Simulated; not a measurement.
def2 core potentials replace the inner electrons of Sn.

**adamantane-like cage (HSn)3(vinylSn)O6 (charge 0, multiplicity 1)**

Method: CAM-B3LYP-D3(BJ)/def2-SVP // B3LYP-D3(BJ)/def2-SVP.

```json
{
 "HOMO": "-9.47 eV",
 "dipole_moment": "1.37 D",
 "LUMO": "-0.73 eV",
 "HOMO–LUMO gap": "8.73 eV",
 "total_energy": "-1387.8399 Ha",
 "cost": "about 60 core-seconds (a rough figure)"
}
```

Bond lengths (Å): Sn1–O5 1.998, Sn1–O6 1.998, Sn1–O7 2.002, Sn1–C14 2.120, Sn2–O5 1.993, Sn2–O9 1.994, Sn2–O10 1.994, Sn2–H11 1.700, Sn3–O6 1.992, Sn3–O8 1.995, Sn3–O10 1.995, Sn3–H12 1.700, Sn4–O7 1.990, Sn4–O8 1.995, Sn4–O9 1.995, Sn4–H13 1.700, C14–C15 1.336, C14–H16 1.094, C15–H17 1.095, C15–H18 1.097. Angles (°): O5–Sn1–O6 103.6, O5–Sn1–O7 104.9, O5–Sn1–C14 116.9, O6–Sn1–O7 104.7, O6–Sn1–C14 116.6, O7–Sn1–C14 108.8, O5–Sn2–O9 104.8, O5–Sn2–O10 104.8, O5–Sn2–H11 114.1, O9–Sn2–O10 104.5, O9–Sn2–H11 113.8, O10–Sn2–H11 113.8, O6–Sn3–O8 104.8, O6–Sn3–O10 104.8, O6–Sn3–H12 114.1, O8–Sn3–O10 104.6, O8–Sn3–H12 113.7, O10–Sn3–H12 113.8, O7–Sn4–O8 104.7, O7–Sn4–O9 104.7, O7–Sn4–H13 114.3, O8–Sn4–O9 104.6, O8–Sn4–H13 113.8, O9–Sn4–H13 113.7, Sn1–O5–Sn2 118.6, Sn1–O6–Sn3 118.7, Sn1–O7–Sn4 118.4, Sn3–O8–Sn4 118.4, Sn2–O9–Sn4 118.5, Sn2–O10–Sn3 118.1, Sn1–C14–C15 118.7, Sn1–C14–H16 119.2, C15–C14–H16 122.0, C14–C15–H17 122.1, C14–C15–H18 121.3, H17–C15–H18 116.7.
Charge 0, spin multiplicity 1.
